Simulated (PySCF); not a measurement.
PySCF input (M06-2X/def2-TZVPD):

```python
from pyscf import gto, scf, dft

mol = gto.M(
    atom='''
    Rb   -0.00000000   -0.00000000   -0.46082120
    F     0.00000000    0.00000000    1.89448715
    ''',
    basis='def2-tzvpd',
    ecp='def2-tzvp',
    charge=1,
    spin=1,
    symmetry='C2v',
    verbose=4,
)

mf = dft.UKS(mol, xc='m062x').density_fit(auxbasis='def2-universal-jkfit')
mf.grids.level = 4
mf.conv_tol = 1e-9
mf.max_cycle = 100
mf.max_memory = 1500
mf.kernel()
if not mf.converged:
    mf = mf.newton()
    mf.kernel(mf.make_rdm1())
mf.analyze()
```

Output from the end of the SCF to beta orbital 29. This single point on RbF⁺ converged to the ²Σ⁺ state (hole in F 2pσ); the run does not test whether the ²Π state lies lower:

```
Extra cycle  E= -123.594650621469  delta_E= -1.79e-12  |g|= 6.6e-07  |ddm|= 1.34e-06
converged SCF energy = -123.594650621469  <S^2> = 0.75203628  2S+1 = 2.0020352
**** SCF Summaries ****
Total Energy =                        -123.594650621468972
Nuclear Repulsion Energy =              18.198616790247442
One-electron Energy =                 -211.243769991163276
Two-electron Energy =                   69.450502579446862
Two-electron Coulomb Energy =           83.329529733061094
DFT Exchange-Correlation Energy =      -13.879027153614230
HOMO-LUMO gap [eV] =                    10.160749881948528
Wave-function symmetry = A1
alpha occupancy for each irrep:     A1   A2   B1   B2
                                     5    0    2    2
beta  occupancy for each irrep:     A1   A2   B1   B2
                                     4    0    2    2
**** MO energy ****
alpha MO #1 (A1 #1), energy= -25.5580042600404 occ= 1
alpha MO #2 (A1 #2), energy= -1.60817323952029 occ= 1
alpha MO #3 (A1 #3), energy= -1.5678861884802 occ= 1
alpha MO #4 (A1 #4), energy= -0.95187649823292 occ= 1
alpha MO #5 (B1 #1), energy= -0.915222706287817 occ= 1
alpha MO #6 (B2 #1), energy= -0.915222706287817 occ= 1
alpha MO #7 (A1 #5), energy= -0.845080339793768 occ= 1
alpha MO #8 (B1 #2), energy= -0.798871964438944 occ= 1
alpha MO #9 (B2 #2), energy= -0.798871964438944 occ= 1
alpha MO #10 (A1 #6), energy= -0.186799000774066 occ= 0
alpha MO #11 (B1 #3), energy= -0.124094875359393 occ= 0
alpha MO #12 (B2 #3), energy= -0.124094875359392 occ= 0
alpha MO #13 (A1 #7), energy= -0.120275706699452 occ= 0
alpha MO #14 (A2 #1), energy= -0.0873254162752931 occ= 0
alpha MO #15 (A1 #8), energy= -0.0873245936597482 occ= 0
alpha MO #16 (B1 #4), energy= -0.0841754580248869 occ= 0
alpha MO #17 (B2 #4), energy= -0.0841754580248866 occ= 0
alpha MO #18 (A1 #9), energy= -0.080322677494389 occ= 0
alpha MO #19 (A1 #10), energy= -0.0614385719689478 occ= 0
alpha MO #20 (A1 #11), energy= -0.0363672325424387 occ= 0
alpha MO #21 (B1 #5), energy= -0.0349658785537113 occ= 0
alpha MO #22 (B2 #5), energy= -0.0349658785537062 occ= 0
alpha MO #23 (A2 #2), energy= -0.0345051346420889 occ= 0
alpha MO #24 (A1 #12), energy= -0.034496188712769 occ= 0
alpha MO #25 (B1 #6), energy= -0.0342096744678784 occ= 0
alpha MO #26 (B2 #6), energy= -0.0342096744678775 occ= 0
alpha MO #27 (A1 #13), energy= -0.017648902311726 occ= 0
alpha MO #28 (A1 #14), energy= 0.0235596827575026 occ= 0
alpha MO #29 (B1 #7), energy= 0.0295191640996197 occ= 0
alpha MO #30 (B2 #7), energy= 0.0295191640996139 occ= 0
alpha MO #31 (B1 #8), energy= 0.143646110574176 occ= 0
alpha MO #32 (B2 #8), energy= 0.143646110574176 occ= 0
alpha MO #33 (A1 #15), energy= 0.151677722048245 occ= 0
alpha MO #34 (A1 #16), energy= 0.174119957503573 occ= 0
alpha MO #35 (A2 #3), energy= 0.174120290783177 occ= 0
alpha MO #36 (A1 #17), energy= 0.22228077401499 occ= 0
alpha MO #37 (A2 #4), energy= 0.333788558127421 occ= 0
alpha MO #38 (A1 #18), energy= 0.333847320840964 occ= 0
alpha MO #39 (A1 #19), energy= 0.364402997165063 occ= 0
alpha MO #40 (B1 #9), energy= 0.368495994776671 occ= 0
alpha MO #41 (B2 #9), energy= 0.36849599477667 occ= 0
alpha MO #42 (A1 #20), energy= 0.456869093709706 occ= 0
alpha MO #43 (B1 #10), energy= 0.496470683858044 occ= 0
alpha MO #44 (B2 #10), energy= 0.496470683858037 occ= 0
alpha MO #45 (A1 #21), energy= 0.554169284170221 occ= 0
alpha MO #46 (B1 #11), energy= 0.589652064910061 occ= 0
alpha MO #47 (B2 #11), energy= 0.589652064910056 occ= 0
alpha MO #48 (A1 #22), energy= 0.928583811671942 occ= 0
alpha MO #49 (A1 #23), energy= 1.04480002792145 occ= 0
alpha MO #50 (B1 #12), energy= 2.04432460250346 occ= 0
alpha MO #51 (B2 #12), energy= 2.04432460250346 occ= 0
alpha MO #52 (A1 #24), energy= 2.0467898034886 occ= 0
alpha MO #53 (A2 #5), energy= 2.04768500398293 occ= 0
alpha MO #54 (A1 #25), energy= 2.04932296976442 occ= 0
alpha MO #55 (B1 #13), energy= 3.12065540312324 occ= 0
alpha MO #56 (B2 #13), energy= 3.12065540312323 occ= 0
alpha MO #57 (A1 #26), energy= 3.17524121853457 occ= 0
alpha MO #58 (A1 #27), energy= 3.83387141148808 occ= 0
alpha MO #59 (B1 #14), energy= 6.59015238260318 occ= 0
alpha MO #60 (B2 #14), energy= 6.59015238260318 occ= 0
alpha MO #61 (A1 #28), energy= 6.60174139328226 occ= 0
alpha MO #62 (A1 #29), energy= 6.61524756454643 occ= 0
alpha MO #63 (A2 #6), energy= 6.61525165029214 occ= 0
alpha MO #64 (B1 #15), energy= 6.66370833241193 occ= 0
alpha MO #65 (B2 #15), energy= 6.66370833241193 occ= 0
alpha MO #66 (A1 #30), energy= 8.12316237311465 occ= 0
alpha MO #67 (B1 #16), energy= 8.13186145536758 occ= 0
alpha MO #68 (B2 #16), energy= 8.13186145536758 occ= 0
alpha MO #69 (A2 #7), energy= 8.17946682955679 occ= 0
alpha MO #70 (A1 #31), energy= 8.17949969543849 occ= 0
alpha MO #71 (A1 #32), energy= 12.7065521477357 occ= 0
alpha MO #72 (A1 #33), energy= 38.742552588039 occ= 0
alpha MO #73 (A1 #34), energy= 56.842605538773 occ= 0
beta  MO #1 (A1 #1), energy= -25.535606589813 occ= 1
beta  MO #2 (A1 #2), energy= -1.57561517141782 occ= 1
beta  MO #3 (A1 #3), energy= -1.49435768443767 occ= 1
beta  MO #4 (A1 #4), energy= -0.917377837162149 occ= 1
beta  MO #5 (B1 #1), energy= -0.914061806942035 occ= 1
beta  MO #6 (B2 #1), energy= -0.914061806942035 occ= 1
beta  MO #7 (B1 #2), energy= -0.759826812366759 occ= 1
beta  MO #8 (B2 #2), energy= -0.759826812366759 occ= 1
beta  MO #9 (A1 #5), energy= -0.386426138307726 occ= 0
beta  MO #10 (A1 #6), energy= -0.185698975924637 occ= 0
beta  MO #11 (B1 #3), energy= -0.123811466714744 occ= 0
beta  MO #12 (B2 #3), energy= -0.123811466714743 occ= 0
beta  MO #13 (A1 #7), energy= -0.119725418054573 occ= 0
beta  MO #14 (A2 #1), energy= -0.0873338188059159 occ= 0
beta  MO #15 (A1 #8), energy= -0.0873261905968748 occ= 0
beta  MO #16 (B1 #4), energy= -0.0839863057200603 occ= 0
beta  MO #17 (B2 #4), energy= -0.0839863057200592 occ= 0
beta  MO #18 (A1 #9), energy= -0.0804873187632153 occ= 0
beta  MO #19 (A1 #10), energy= -0.0605411540393444 occ= 0
beta  MO #20 (A1 #11), energy= -0.0354107857687105 occ= 0
beta  MO #21 (B1 #5), energy= -0.0342807625082414 occ= 0
beta  MO #22 (B2 #5), energy= -0.0342807625082384 occ= 0
beta  MO #23 (A2 #2), energy= -0.033757052289135 occ= 0
beta  MO #24 (A1 #12), energy= -0.0337386503535885 occ= 0
beta  MO #25 (B1 #6), energy= -0.0336560002631675 occ= 0
beta  MO #26 (B2 #6), energy= -0.033656000263168 occ= 0
beta  MO #27 (A1 #13), energy= -0.0162894825942205 occ= 0
beta  MO #28 (B1 #7), energy= 0.0299168660616043 occ= 0
beta  MO #29 (B2 #7), energy= 0.0299168660615962 occ= 0
```
